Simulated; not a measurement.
Series: Si29H36, surface. Isolated molecules, 0 K electronic values unless said otherwise. Each species was relaxed from one start; no search for lower structures was made at this level.

These are PBE-D3(BJ)/def2-SVP values and carry that method's errors. All candidates: neutral, multiplicity 1.

```json
{
  "LUMO": "-2.96 eV",
  "HOMO": "-5.47 eV",
  "dipole_moment": "4.79 D"
}
```

Task: Say which member has these values.
(A) Si29H34S (one Si=S double bond)
(B) Si29H35-F
(C) Si29H34O (one Si=O double bond)
(D) Si29H35-Cl

Result: C, Si29H34O (one Si=O double bond). The others give Si29H35-Cl: -2.54 eV, -6.20 eV, 1.36 D; Si29H34S (one Si=S double bond): -3.21 eV, -5.13 eV, 4.23 D; Si29H35-F: -2.58 eV, -6.21 eV, 1.35 D
